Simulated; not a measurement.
Results of a calculation; reference values are marked as such.
Correlation energies from several functionals, in hartree. Species: I2+ [Kr] 4d10 5s2 5p3; Yb2+ [Xe] 4f14; Ac+ [Rn] 7s2. Code: a radial shooting solver on a logarithmic mesh with Libxc functionals. Model: non-relativistic Kohn-Sham, PBE, spin-polarised, spherical densities, point nucleus. Every spin shell is full or empty, so the densities are truly spherical. Functionals are evaluated on that one density, not self-consistently.

functional      I2+     Yb2+      Ac+
PW92        -4.9535  -7.0468  -9.2524
PZ          -4.9502  -7.0501  -9.2640
Wigner      -2.6705  -3.6932  -4.7472
Chachiyo    -4.8885  -6.9664  -9.1552
PBE         -2.7623  -4.0950  -5.4632
P86         -3.1331  -4.6063  -6.1499
PW91        -2.9876  -4.4012  -5.8601
AM05        -4.6216  -6.6221  -8.7299
OP (B88)    -2.5263  -3.6192  -4.6903
TPSS        -2.7629  -4.0944  -5.4614
r2SCAN      -2.7756  -4.1668  -5.5308
B95         -3.3841  -5.0830  -6.8207

Run times: 3 timed runs behind this took 0.24 to 0.34 s of wall time each, on one thread (processor not recorded).
